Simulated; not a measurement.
Results of a calculation; reference values are marked as such.
Species: Cm8+. Configuration: [Hg] 5f5 6p3. Level of theory: Dirac Kohn-Sham, relativistic LDA (MacDonald-Vosko exchange, VWN5 correlation), spin-unpolarised, spherical densities, finite nucleus; open shells fill j = l - 1/2 first; Fermi nuclear charge, rms radius 5.8153 fm (a radial shooting solver on a logarithmic mesh with Libxc functionals).

Spin-orbit splittings of the eigenvalues, e(l+1/2) - e(l-1/2), with zeta = 2 splitting/(2l+1) and mean radii in bohr:

shell  occ.  splitting (eV)  zeta (eV)  <r> j=l-1/2  <r> j=l+1/2
2p        6            4661       3107      0.04278      0.05350
3p        6            1087      725.0       0.1297       0.1490
3d       10           216.7      86.69       0.1280       0.1336
4p        6           290.2      193.5       0.2971       0.3346
4d       10           52.95      21.18       0.3291       0.3401
4f       14           14.37      4.107       0.3250       0.3303
5p        6           73.29      48.86       0.6348       0.7129
5d       10           11.18      4.474       0.7820       0.8080
5f        5           1.776     0.5076        1.047        1.064
6p        3           15.86      10.57        1.371        1.527
6d        0           2.165     0.8660        1.803        1.848

Run time: the run behind this took 0.21 s of wall time on one thread (processor not recorded).
